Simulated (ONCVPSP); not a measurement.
**Building the ONCV potential for lanthanum (PBE, scalar-relativistic).**

The input file (ONCVPSP 4.0.1):

```
# ATOM AND REFERENCE CONFIGURATION
# atsym  z   nc   nv     iexc    psfile
  La 57.00    9    4        4      upf
#
#   n    l    f
    1    0    2.00
    2    0    2.00
    2    1    6.00
    3    0    2.00
    3    1    6.00
    3    2   10.00
    4    0    2.00
    4    1    6.00
    4    2   10.00
    5    0    2.00
    5    1    6.00
    5    2    1.00
    6    0    2.00
#
# PSEUDOPOTENTIAL AND OPTIMIZATION
# lmax
    3
#
#   l,   rc,      ep,       ncon, nbas, qcut
    0    2.60    0.00    4    8    5.80
    1    2.90    0.00    3    6    3.70
    2    2.60    0.00    5    8    3.60
    3    2.90    0.07    4    8    3.80
#
# LOCAL POTENTIAL
# lloc, lpopt,  rc(5),   dvloc0
    4    5    2.25    6.00
#
# VANDERBILT-KLEINMAN-BYLANDER PROJECTORs
# l, nproj, debl
    0    2    1.40
    1    3    3.90
    2    3    2.60
    3    2    1.70
#
# MODEL CORE CHARGE
# icmod, fcfact, rcfact
    1    0.45    0.00
#
# LOG DERIVATIVE ANALYSIS
# epsh1, epsh2, depsh
   -3.00    5.00    0.02
#
# OUTPUT GRID
# rlmax, drl
    6.00    0.01
#
# TEST CONFIGURATIONS
# ncnf
    4
# nvcnf
#   n    l    f
    4
    5    0    2.00
    5    1    6.00
    5    2    1.00
    6    0    1.00
#
    4
    5    0    2.00
    5    1    6.00
    5    2    1.00
    6    0    0.00
#
    4
    5    0    2.00
    5    1    6.00
    5    2    0.00
    6    0    0.00
#
    4
    5    0    2.00
    5    1    6.00
    5    2    0.00
    6    0    2.00
#
```

Command:

```bash
oncvpsp.x < La.dat > La.out
```

The program printed (shortened: citation, most of the input echo, consistency checks and plot data are left out):

```
ONCVPSP  (Optimized Norm-Conservinng Vanderbilt PSeudopotential)
scalar-relativistic version 4.0.1

#   n    l    f        energy (Ha)
    1    0    2.00    -1.4241312E+03
    2    0    2.00    -2.2670674E+02
    2    1    6.00    -2.0317999E+02
    3    0    2.00    -4.8489974E+01
    3    1    6.00    -4.0978394E+01
    3    2   10.00    -3.0189826E+01
    4    0    2.00    -9.7921650E+00
    4    1    6.00    -7.3497849E+00
    4    2   10.00    -3.8163526E+00
    5    0    2.00    -1.4304383E+00
    5    1    6.00    -8.2320022E-01
    5    2    1.00    -1.1356961E-01
    6    0    2.00    -1.3522399E-01

Reference configufation results
  iterations    25
  all-electron total energy (Ha)   -8.49328529D+03

Begin loop to  construct optimized pseudo wave functions
and semi-local pseudopoentials for all angular momenta

Calculating optimized projector #   1

 for l=   0

    Fraction of norm inside rc  0.964537
    Optimizing pswf for qcut=   5.80 a_B^-1,  ecut=  16.85 Ha
    Residual kinetic energy error=  2.01D-08 Ha

    Energy error per electron        Cutoff
         Ha          eV             Ha
         0.01000     0.27211        6.83
         0.00100     0.02721        9.44
         0.00010     0.00272       11.45
         0.00001     0.00027       13.11

Calculating optimized projector #   2

 for l=   0

    Fraction of norm inside rc  0.082583
    Optimizing pswf for qcut=   5.80 a_B^-1,  ecut=  16.85 Ha
    Residual kinetic energy error=  3.14D-08 Ha

    Energy error per electron        Cutoff
         Ha          eV             Ha
         0.01000     0.27211        5.09
         0.00100     0.02721        8.62
         0.00010     0.00272       11.06
         0.00001     0.00027       13.07

   Wellstate for l =  1  n =  9
     eigenvalue =   3.0768
     asymptotic potential =   3.5768
     half-point radius =  5.3800

   Wellstate for l =  1  n = 11
     eigenvalue =   6.9768
     asymptotic potential =   7.4768
     half-point radius =  5.0386

Calculating optimized projector #   1

 for l=   1

    Fraction of norm inside rc  0.944578
    Optimizing pswf for qcut=   3.70 a_B^-1,  ecut=   6.85 Ha
    Residual kinetic energy error=  6.34D-06 Ha

    Energy error per electron        Cutoff
         Ha          eV             Ha
         0.01000     0.27211        3.73
         0.00100     0.02721        4.90
         0.00010     0.00272        5.86
         0.00001     0.00027        7.26

Calculating optimized projector #   2

 for l=   1

    Fraction of norm inside rc  0.129673
    Optimizing pswf for qcut=   3.70 a_B^-1,  ecut=   6.85 Ha
    Residual kinetic energy error=  3.62D-04 Ha

    Energy error per electron        Cutoff
         Ha          eV             Ha
         0.01000     0.27211        5.21
         0.00100     0.02721        5.91
         0.00010     0.00272        8.96
         0.00001     0.00027       21.59

Calculating optimized projector #   3

 for l=   1

    Fraction of norm inside rc  0.110175
    Optimizing pswf for qcut=   3.70 a_B^-1,  ecut=   6.85 Ha
    Residual kinetic energy error=  6.82D-01 Ha

    Energy error per electron        Cutoff
         Ha          eV             Ha
         0.01000     0.27211       11.07
         0.00100     0.02721       15.41
         0.00010     0.00272       19.64
         0.00001     0.00027       47.86

   Wellstate for l =  2  n =  8
     eigenvalue =   2.4864
     asymptotic potential =   2.9864
     half-point radius =  5.1841

   Wellstate for l =  2  n =  9
     eigenvalue =   5.0864
     asymptotic potential =   5.5864
     half-point radius =  4.5017

Calculating optimized projector #   1

 for l=   2

    Fraction of norm inside rc  0.456346
    Optimizing pswf for qcut=   3.61 a_B^-1,  ecut=   6.51 Ha
    Residual kinetic energy error=  2.30D-04 Ha

    Energy error per electron        Cutoff
         Ha          eV             Ha
         0.01000     0.27211        4.10
         0.00100     0.02721        5.61
         0.00010     0.00272        7.37
         0.00001     0.00027       13.47

Calculating optimized projector #   2

 for l=   2

    Fraction of norm inside rc  0.149918
    Optimizing pswf for qcut=   3.61 a_B^-1,  ecut=   6.51 Ha
    Residual kinetic energy error=  4.45D-03 Ha

    Energy error per electron        Cutoff
         Ha          eV             Ha
         0.01000     0.27211        5.99
         0.00100     0.02721        7.70
         0.00010     0.00272       13.17
         0.00001     0.00027       21.18

Calculating optimized projector #   3

 for l=   2

    Fraction of norm inside rc  0.133814
    Optimizing pswf for qcut=   3.61 a_B^-1,  ecut=   6.51 Ha
    Residual kinetic energy error=  3.93D-01 Ha

    Energy error per electron        Cutoff
         Ha          eV             Ha
         0.01000     0.27211        9.05
         0.00100     0.02721       12.16
         0.00010     0.00272       37.55
         0.00001     0.00027       54.62

WARNING wellstate: localized bound state found for n= 4 l= 3
WARNING this state with energy -0.15967358
WARNING will be used for the first projector

   Wellstate for l =  3  n =  7
     eigenvalue =   1.5403
     asymptotic potential =   2.0403
     half-point radius =  6.1564

Calculating optimized projector #   1

 for l=   3

    Fraction of norm inside rc  0.972580
    Optimizing pswf for qcut=   3.80 a_B^-1,  ecut=   7.22 Ha
    Residual kinetic energy error=  1.01D-01 Ha

    Energy error per electron        Cutoff
         Ha          eV             Ha
         0.01000     0.27211       27.42
         0.00100     0.02721       33.37
         0.00010     0.00272       44.34
         0.00001     0.00027       73.26

Calculating optimized projector #   2

 for l=   3

    Fraction of norm inside rc  0.222913
    Optimizing pswf for qcut=   3.80 a_B^-1,  ecut=   7.22 Ha
    Residual kinetic energy error=  5.03D-01 Ha

    Energy error per electron        Cutoff
         Ha          eV             Ha
         0.01000     0.27211       36.85
         0.00100     0.02721       42.72
         0.00010     0.00272       53.85
         0.00001     0.00027       80.46

Construct Vanderbilt / Kleinmman-Bylander projectors

B matrix Hermiticity error, ll=   0
   1   2    8.4438E-05

  Orthonormal projector coefficients -3.6760E+00 -1.8166E+00

B matrix Hermiticity error, ll=   1
   1   2   -2.4293E-04
   1   3   -5.1494E-04
   2   3   -1.7375E-04

  Orthonormal projector coefficients -3.2481E+00 -1.2457E+00  9.5616E-01

B matrix Hermiticity error, ll=   2
   1   2    1.0802E-04
   1   3   -1.3743E-04
   2   3    1.6356E-04

  Orthonormal projector coefficients -3.0622E+00  1.1258E+00 -1.1134E+00

B matrix Hermiticity error, ll=   3
   1   2    1.4822E-04

  Orthonormal projector coefficients -6.9211E+00 -3.7212E+00

Model core correction analysis
  based on d2Exc/dn_idn_j

d2excae - all-electron derivatives

   -2.646353D-02   -2.296449D-02   -8.812574D-03   -1.362498D-03
   -2.301130D-02   -2.275773D-02   -1.142216D-02   -1.252004D-03
   -9.166456D-03   -1.204958D-02   -9.942756D-03   -1.270677D-03
   -1.747216D-03   -2.075269D-03   -2.340881D-03   -6.864111D-04

d2excps - pseudofunction derivatives with no core correction

   -3.333143D-02   -2.702952D-02   -9.688415D-03   -2.103116D-03
   -2.707737D-02   -2.476962D-02   -1.177346D-02   -1.781585D-03
   -1.004346D-02   -1.240249D-02   -1.011474D-02   -1.377442D-03
   -2.489108D-03   -2.607145D-03   -2.450992D-03   -7.685048D-04

rms 2nd derivative error    2.342269E-03

Polynomial model core charge

d2excps - pseudofunction derivatives with core correction

   -2.389702D-02   -2.154696D-02   -9.189596D-03   -1.150223D-03
   -2.159377D-02   -2.147774D-02   -1.153911D-02   -1.206057D-03
   -9.543524D-03   -1.216643D-02   -1.017442D-02   -1.300920D-03
   -1.535002D-03   -2.029336D-03   -2.371549D-03   -6.716169D-04

rms 2nd derivative error    8.911297E-04

Pseudoatom total energy  -32.099467

Diagnostic tests using Vanderbilt-Kleinman-Bylander pseudopotentials
  1 or more projectors used as specified by nproj input data

   l    rcore       rmatch      e in        delta e   norm test  slope test

   0   2.6124051   2.6917234  -1.4304383   0.0000000   1.0001237   1.0001167
   0   2.6124051   2.6917234  -0.1352240   0.0000007   1.0000152   1.0000125

   1   2.9094050   2.9977408  -0.8232002  -0.0000026   1.0002051   1.0002019
   1   2.9094050   2.9977408   3.0767998  -0.0000486   1.0001219   1.0001219
   1   2.9094050   2.9977408   6.9767998  -0.0000108   1.0002342   1.0002342

   2   2.6124051   2.6917234  -0.1135696   0.0000004   1.0000324   1.0000367
   2   2.6124051   2.6917234   2.4864304   0.0000393   1.0001891   1.0001891
   2   2.6124051   2.6917234   5.0864304   0.0000286   1.0002251   1.0002251

   3   2.9094050   2.9977408  -0.1596736  -0.0000002   1.0001771   1.0001799
run_diag: lschvkbbe ERROR   2   5   3  60  1.54032641E+00  1.46501148E+00
   3   2.9094050   2.9977408   1.5403264  -0.0753149   3.1468184   6.1891867

 Testing for bound ghosts
   n   l    E NL Schr. Eq   E Basis Diag.   E Cutoff

   1   0       -1.430438       -1.430433     38.82
   2   0       -0.135223       -0.121671     38.82

   2   1       -0.823203       -0.823175     26.52

   3   2       -0.113569       -0.110695     64.84

   4   3       -0.159674       -0.159510     46.08

 Testing for highly-localized positive-energy ghosts
       l    <radius>/rc     E Basis Diag.   E Cutoff

Test configuration 0

   n   l     f        eae           eps        diff
   1   0  2.0000-1424.13117956
   2   0  2.0000 -226.70673945
   2   1  6.0000 -203.17998646
   3   0  2.0000  -48.48997445
   3   1  6.0000  -40.97839441
   3   2 10.0000  -30.18982646
   4   0  2.0000   -9.79216496
   4   1  6.0000   -7.34978495
   4   2 10.0000   -3.81635258
   5   0  2.0000   -1.43043826   -1.43043822    4.24D-08
   5   1  6.0000   -0.82320022   -0.82320283   -2.61D-06
   5   2  1.0000   -0.11356961   -0.11356919    4.13D-07
   6   0  2.0000   -0.13522399   -0.13522324    7.43D-07

    Total energies and differences
      AE_ref= -8.49328529D+03  AE_tst= -8.49328529D+03  dif=  0.00D+00
      PS_ref= -3.20994666D+01  PS_tst= -3.20994666D+01  dif= -1.13D-12
      PSP excitation error=  1.13D-12

Test configuration 1

   n   l     f        eae           eps        diff
   1   0  2.0000-1424.34753378
   2   0  2.0000 -226.92230502
   2   1  6.0000 -203.39558312
   3   0  2.0000  -48.70554481
   3   1  6.0000  -41.19396476
   3   2 10.0000  -30.40536611
   4   0  2.0000  -10.00745267
   4   1  6.0000   -7.56500342
   4   2 10.0000   -4.03138876
   5   0  2.0000   -1.64426872   -1.64462651   -3.58D-04
   5   1  6.0000   -1.03637706   -1.03648413   -1.07D-04
   5   2  1.0000   -0.31269927   -0.31258262    1.17D-04
   6   0  1.0000   -0.30662357   -0.30666056   -3.70D-05

    Total energies and differences
      AE_ref= -8.49328529D+03  AE_tst= -8.49306604D+03  dif=  2.19D-01
      PS_ref= -3.20994666D+01  PS_tst= -3.18801659D+01  dif=  2.19D-01
      PSP excitation error= -5.19D-05

Test configuration 2

   n   l     f        eae           eps        diff
   1   0  2.0000-1424.60227329
   2   0  2.0000 -227.17598930
   2   1  6.0000 -203.64930187
   3   0  2.0000  -48.95911438
   3   1  6.0000  -41.44753351
   3   2 10.0000  -30.65891751
   4   0  2.0000  -10.26030449
   4   1  6.0000   -7.81771601
   4   2 10.0000   -4.28376684
   5   0  2.0000   -1.89340706   -1.89418457   -7.78D-04
   5   1  6.0000   -1.28320432   -1.28339978   -1.95D-04
   5   2  1.0000   -0.54013122   -0.53978510    3.46D-04

    Total energies and differences
      AE_ref= -8.49328529D+03  AE_tst= -8.49266590D+03  dif=  6.19D-01
      PS_ref= -3.20994666D+01  PS_tst= -3.14799003D+01  dif=  6.20D-01
      PSP excitation error= -1.77D-04

Test configuration 3

   n   l     f        eae           eps        diff
   1   0  2.0000-1424.99408185
   2   0  2.0000 -227.57172634
   2   1  6.0000 -204.04483573
   3   0  2.0000  -49.35267904
   3   1  6.0000  -41.84109470
   3   2 10.0000  -31.05301443
   4   0  2.0000  -10.64986060
   4   1  6.0000   -8.20691037
   4   2 10.0000   -4.67240672
   5   0  2.0000   -2.26616219   -2.26433881    1.82D-03
   5   1  6.0000   -1.64429282   -1.64322349    1.07D-03

    Total energies and differences
      AE_ref= -8.49328529D+03  AE_tst= -8.49196951D+03  dif=  1.32D+00
      PS_ref= -3.20994666D+01  PS_tst= -3.07840386D+01  dif=  1.32D+00
      PSP excitation error=  3.47D-04

Test configuration 4

   n   l     f        eae           eps        diff
   1   0  2.0000-1424.43289456
   2   0  2.0000 -227.01210886
   2   1  6.0000 -203.48516292
   3   0  2.0000  -48.79410556
   3   1  6.0000  -41.28252062
   3   2 10.0000  -30.49432200
   4   0  2.0000  -10.09432901
   4   1  6.0000   -7.65182574
   4   2 10.0000   -4.11831686
   5   0  2.0000   -1.72454933   -1.72262451    1.92D-03
   5   1  6.0000   -1.10992552   -1.10917931    7.46D-04
   6   0  2.0000   -0.34010961   -0.33994745    1.62D-04

    Total energies and differences
      AE_ref= -8.49328529D+03  AE_tst= -8.49305064D+03  dif=  2.35D-01
      PS_ref= -3.20994666D+01  PS_tst= -3.18647751D+01  dif=  2.35D-01
      PSP excitation error= -4.55D-05
```

The run took about 7.6 s on one core of a shared server CPU.
